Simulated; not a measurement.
Isolated molecules relaxed with PBE0-D4/def2-TZVP; ΔE leaves out vibrations. CBS: MP2 limit from def2 TZ/QZ plus the TZ coupled-cluster correction, frozen cores. DFT in def2-TZVPP. Each species was taken in one conformer, which may not be the lowest.

`F[SiH2]O[SiH2]F` → `F[SiH](F)O[SiH3]`  (isomerisation)

```json
{"level": "r2SCAN-D4", "ΔE (kJ/mol)": "-11.8"}
{"level": "SCS-MP2/def2-QZVPP", "ΔE (kJ/mol)": "-8.6"}
```

What does CCSD(T)/CBS give? (An estimate is asked.)

Computed: -10.1 kJ/mol. The listed levels differ from it by -1.7, 1.5 kJ/mol.

What do rigid-rotor, harmonic-oscillator terms from PBE0-D4/def2-TZVP frequencies (298.15 K, 1 bar) make of the CCSD(T)/CBS value? (Best estimate.)

The calculation gave: ΔZPE = -1.4 kJ/mol, ΔH = -10.9 kJ/mol, ΔS = 12 J/(mol·K), ΔG = -14.4 kJ/mol. Modes under 50 cm⁻¹ make the entropy rough.

Largest T1 diagnostic among the species: 0.012.

Leaving LDA and LC-ωPBE aside and taking each functional with its dispersion term where it has one, the values, not all of them listed here, spread over 3.3 kJ/mol, from B97M-V to BLYP-D4.

Wall times of runs on species here (9 atoms): BLYP-D4/def2-TZVPP single point (2 runs), 2.2 to 2.6 s each; PBE0-D4/def2-TZVP vibrational analysis (2 runs), 2.1 to 2.6 min each. They ran on 4 threads of Intel Xeon Platinum 8375C (where recorded). Some hosts were shared, so the times are rough. The program was a development build.
